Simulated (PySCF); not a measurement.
H6NSi2, charge +1, singlet, at a GFN2-xTB geometry (a state made from the parent by changing its charge); MP2/3-21G (PySCF).

A correct input:

Here is a job for PySCF.
```python
from pyscf import gto, scf, mp

mol = gto.Mole()
mol.atom = '''
    Si    1.57939099   -0.22831290   -0.37213996
    N     0.21295467    0.27471267    0.43612364
    Si   -1.60449880    0.08479715    0.14382497
    H     1.37230307   -0.99108403   -1.58520431
    H     2.88280611    0.11167872    0.16188778
    H     0.36241125    0.80974485    1.28698283
    H    -2.05155863   -0.61889996    1.33975423
    H    -1.64636094   -0.69060775   -1.09026078
    H    -2.05877417    1.46539996    0.03038467
'''
mol.basis = '3-21g'
mol.charge = 1
mol.verbose = 4
mol.build()

mf = scf.RHF(mol)
mf.kernel()

pt = mp.MP2(mf)
pt.kernel()
print('E(MP2) = %.10f' % pt.e_tot)
mf.analyze()
```

It converges to -632.42256 Eh.

Edit:
```diff
 mol.basis = '3-21g'
-mol.charge = 1
+mol.charge = 2
 mol.build()
```

**Question.** Predict the outcome of the edited job.

**Answer.** The charge was typed as 2. The program stops before any SCF cycle: `RuntimeError: Electron number 39 and spin 0 are not consistent`.

Edit:
```diff
-    H    -2.05155863   -0.61889996    1.33975423
```

**Question.** Predict the outcome of the edited job.

**Answer.** The line of atom 7 (H) was lost. The program stops before any SCF cycle: `RuntimeError: Electron number 39 and spin 0 are not consistent`.

Edit:
```diff
 mf = scf.RHF(mol)
-mf.kernel()
```

**Question.** Predict the outcome of the edited job.

**Answer.** The SCF wasn't run ahead of the correlated step. The program accepts it and gives the same energy as the correct input, -632.42256 Eh, so here the slip does no harm.

Edit:
```diff
 mol.basis = '3-21g'
-mol.charge = 1
 mol.build()
```

**Question.** What happens when this is run?

**Answer.** The charge was left out. The program stops before any SCF cycle: `RuntimeError: Electron number 41 and spin 0 are not consistent`.
